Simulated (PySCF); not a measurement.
These 3 structures share the formula C8H8F2O. Theory: PBE0-D3(BJ)/def2-SVP geometry optimisation, gas phase in PySCF. One conformer each; no zero-point energy, no entropy. No frequencies were run at this level. Point groups hold within 0.08 Å.

Task: Rank from lowest to highest electronic energy at this level (kcal/mol).
A. `[CH2:1]=[C:2]([CH3:3])[C@@:4]1([F:5])[CH2:6][C:7](=[O:8])[CH:9]=[C:10]1[F:11]` with C1–C2–C4–F5 -5°
B. `[F:1][CH:2]([F:3])[O:4][C:5]1=[CH:6][CH:7]=[CH:8][C:9]12[CH2:10][CH2:11]2` with F1–C2–O4–C5 74°, C2–O4–C5–C6 -15°
C. `[CH2:1]=[C:2]1[CH:3]=[C:4]([CH2:5][O:6][CH3:7])[C:8]([F:9])=[C:10]1[F:11]` with C3–C4–C5–O6 -1°, C4–C5–O6–C7 179°

Result: A (0.0), B (8.2), C (30.9).

As drawn, the lowest has a C=O bond, which the highest lacks.

```json
{"SMILES": "C=C(C)[C@@]1(F)CC(=O)C=C1F", "E (Eh)": "-583.48539", "E rel (kcal/mol)": "0.0", "dipole (D)": "2.16", "point group": "C1", "A, B, C (MHz)": "1608, 918.5, 834.3"}
{"SMILES": "FC(F)OC1=CC=CC12CC2", "E (Eh)": "-583.47233", "E rel (kcal/mol)": "8.2", "dipole (D)": "1.86", "point group": "C1", "A, B, C (MHz)": "2005, 787.6, 612.6"}
{"SMILES": "C=C1C=C(COC)C(F)=C1F", "E (Eh)": "-583.43618", "E rel (kcal/mol)": "30.9", "dipole (D)": "2.00", "point group": "Cs", "A, B, C (MHz)": "2040, 652.8, 497.7"}
```

Run times: 3 timed runs behind this (PBE0-D3(BJ)/def2-SVP geometry optimisation; inputs of 19 atoms) needed 2 to 5 min of wall time each, on one thread of Intel Xeon 6975P-C (where recorded). Some hosts were shared with other jobs, which can slow a run.
